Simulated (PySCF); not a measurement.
Multinuclear NMR of C₅H₄BrClO₂Si

Geometry (Å), atoms numbered from 1 in this order:
```xyz
14

O    -3.651    0.720   -0.274
C    -2.530    1.062   -0.050
Br   -2.134    2.791    0.731
C    -1.372    0.239   -0.336
O    -0.115    0.668   -0.071
C     0.708   -0.310   -0.452
Cl    2.364   -0.048   -0.240
C     0.018   -1.380   -0.962
C    -1.360   -1.027   -0.889
Si   -2.863   -2.035   -1.406
H     0.454   -2.302   -1.341
H    -3.732   -2.306   -0.228
H    -2.334   -3.326   -1.941
H    -3.622   -1.329   -2.475
```

- shielding tensors at PBE0/pcSseg-1 (GIAO)
- coordinates at the PBE0-D3(BJ)/def2-SVP level
- run in PySCF
- non-relativistic, no solvent, equivalent nuclei averaged, one computed conformer

Problem. What are the $^{29}$Si shifts?

Solution. 
| atoms | environment | σ (ppm) | δ (ppm) |
| --- | --- | --- | --- |
| Si10 | silicon bonded to C, 3 H | 427.7 | -76.6 |

Shieldings were converted by a linear fit to measured shifts: $^{29}$Si (scatter 9.7 ppm rms, 23.4 ppm with the 5 outliers that the fit left out vs TMS, solution or neat liquid). Occasional misses reach two or three times the rms, and more in compound classes unlike the fitted ones.

On a 600 MHz spectrometer $^{29}$Si resonates near 119.2 MHz, so 1 ppm is 119.2 Hz.

Problem. Predict the $^{17}$O NMR data.

Solution. 
| atoms | environment | σ (ppm) | δ (ppm) |
| --- | --- | --- | --- |
| O1 | carbonyl oxygen | -236.2 | 474.7 |
| O5 | aromatic ring oxygen | 1.5 | 262.7 |

Shieldings were converted by a linear fit to measured shifts: $^{17}$O (scatter 13.4 ppm rms, 14.2 ppm with the 1 outlier that the fit left out vs liquid water, solution or neat liquid). Occasional misses reach two or three times the rms, and more in compound classes unlike the fitted ones.

On a 300 MHz spectrometer $^{17}$O resonates near 40.7 MHz, so 1 ppm is 40.7 Hz.

Relativistic effects, spin–orbit coupling among them, are left out; they matter for Br and for the light atoms bonded to it.

Timing: the PBE0/pcSseg-1 NMR shielding run behind this (14 atoms in its input) took 50 s of wall time on one thread of Arm Neoverse V1, with a peak memory of 1.1 GiB. The host was shared with other jobs, which can slow a run.
